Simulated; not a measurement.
Results of a calculation; reference values are marked as such.
The berkelium ion Bk+, configuration [Rn] 5f9 7s1. Level of theory: Dirac Kohn-Sham, PBE, spin-unpolarised, spherical densities, finite nucleus; open shells fill j = l - 1/2 first; Fermi nuclear charge, rms radius 5.82 fm (estimated from 0.836 A^(1/3) + 0.57 fm) (a radial shooting solver on a logarithmic mesh with Libxc functionals).

Unscreened Slater integrals over Kohn-Sham orbitals (eV). Large and small components are both included.

integral,value
"F0(5f7/2,5f7/2)",19.745
"F2(5f7/2,5f7/2)",9.5436
"F4(5f7/2,5f7/2)",6.1546
"F6(5f7/2,5f7/2)",4.4928
"F0(5f7/2,7s1/2)",8.4957
"G3(5f7/2,7s1/2)",0.56013
"F0(5f7/2,5f5/2)",20.113
"F2(5f7/2,5f5/2)",9.7454
"F4(5f7/2,5f5/2)",6.2927
"G2(5f7/2,5f5/2)",9.7311
"G4(5f7/2,5f5/2)",6.2854
"G6(5f7/2,5f5/2)",4.5915
"F0(5f7/2,6p3/2)",15.658
"F2(5f7/2,6p3/2)",6.7888
"G2(5f7/2,6p3/2)",4.5524
"G4(5f7/2,6p3/2)",3.3108
"F0(7s1/2,7s1/2)",6.7434
"F0(7s1/2,5f5/2)",8.5265
"G3(7s1/2,5f5/2)",0.51074
"F0(7s1/2,6p3/2)",8.2265
"G1(7s1/2,6p3/2)",1.0397
"F0(5f5/2,5f5/2)",20.499
"F2(5f5/2,5f5/2)",9.9667
"F4(5f5/2,5f5/2)",6.4460
"F0(5f5/2,6p3/2)",15.832
"F2(5f5/2,6p3/2)",6.7472
"G2(5f5/2,6p3/2)",4.3678
"G4(5f5/2,6p3/2)",3.2016
"F0(6p3/2,6p3/2)",13.910
"F2(6p3/2,6p3/2)",7.5659

Time and hardware: the run behind this took 0.28 s of wall time on one thread (processor not recorded).
